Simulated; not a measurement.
All-electron atom: Sg II in [Rn] 5f14 6d3 7s2.

All-electron calculation, scalar-relativistic Kohn-Sham, LDA (Slater exchange, VWN5 correlation), spin-polarised, spherical densities, point nucleus; open shells are filled with parallel spins first (spin-orbit coupling, left out, can overturn this in heavy ions); hard spherical wall at 4 bohr. Program: a radial shooting solver on a logarithmic mesh with Libxc functionals.

Energy parts (hartree):
total: -40514.1267
kinetic: 51862.1075
electron-nucleus: -106443.2922
Hartree: 14663.2927
exchange-correlation: -596.2348

Orbitals (lengths in bohr, moments of r in powers of bohr; <r^-3> diverges for s and p1/2; r(max) is where P^2 peaks):
orbital	occ.	eigenvalue (hartree)	<1/r>	r(max)	<r^-3>	<r>
1s down	1	-6115.686	165.6	0.006031	-	0.01082
1s up	1	-6115.686	165.6	0.006031	-	0.01082
2s up	1	-1212.425	39.00	0.03798	-	0.04542
2s down	1	-1212.423	39.00	0.03798	-	0.04542
2p up	3	-940.6567	29.08	0.03434	89350	0.04467
2p down	3	-940.6542	29.08	0.03434	89350	0.04467
3s up	1	-319.5774	14.04	0.1091	-	0.1181
3s down	1	-319.5763	14.04	0.1091	-	0.1181
3p up	3	-246.5504	11.34	0.1162	22960	0.1263
3p down	3	-246.5493	11.34	0.1162	22960	0.1263
3d up	5	-197.8045	10.31	0.09577	2178	0.1160
3d down	5	-197.8027	10.31	0.09577	2178	0.1160
4s up	1	-88.23511	6.145	0.2418	-	0.2525
4s down	1	-88.23294	6.145	0.2418	-	0.2525
4p up	3	-64.59344	5.111	0.2669	6493	0.2798
4p down	3	-64.59132	5.111	0.2669	6493	0.2798
4d up	5	-46.03110	4.594	0.2694	575.8	0.2888
4d down	5	-46.02866	4.594	0.2694	575.8	0.2888
4f up	7	-27.99239	4.249	0.2281	134.5	0.2763
4f down	7	-27.99013	4.249	0.2281	134.5	0.2763
5s up	1	-21.53994	2.884	0.4860	-	0.5043
5s down	1	-21.53522	2.884	0.4860	-	0.5043
5p up	3	-13.80091	2.392	0.5515	1776	0.5793
5p down	3	-13.79650	2.392	0.5515	1776	0.5793
5d up	5	-7.23670	2.024	0.6105	135.0	0.6619
5d down	5	-7.23164	2.024	0.6105	135.1	0.6617
6s up	1	-3.52481	1.246	0.9958	-	1.080
6s down	1	-3.49869	1.252	0.9940	-	1.076
6p up	3	-1.66758	0.9435	1.222	289.9	1.377
6p down	3	-1.62034	0.9506	1.217	295.9	1.369
5f up	7	-1.24359	1.515	0.7044	19.63	0.8676
5f down	7	-1.22951	1.522	0.7039	19.81	0.8624
7s up	1	-0.31819	0.5423	2.304	-	2.305
6d up	3	-0.28631	0.6398	1.707	11.83	1.930
7s down	1	-0.26075	0.5380	2.314	-	2.315
6d down	0	-0.22381	0.6407	1.697	11.95	1.931
7p up	0	0.20659	0.5210	2.682	101.4	2.479
7p down	0	0.25264	0.5163	2.692	98.86	2.491
6f up	0	0.66185	0.4866	2.590	1.907	2.479
6f down	0	0.71516	0.4805	2.610	1.805	2.493
7d up	0	1.00519	0.5782	3.007	14.00	2.411
7d down	0	1.04508	0.5792	3.013	14.10	2.411

The highest occupied level is 7s down at -7.096 eV. Summed over all electrons, <r^2> = 62.65 bohr^2, which gives a Langevin (diamagnetic) susceptibility term of -49.6 x 10^-6 cm^3/mol. Spin moment in Bohr magnetons: 3. The pressure on the wall is 101 GPa.

Run time: the calculation behind this took 0.37 s on one thread (processor not recorded).
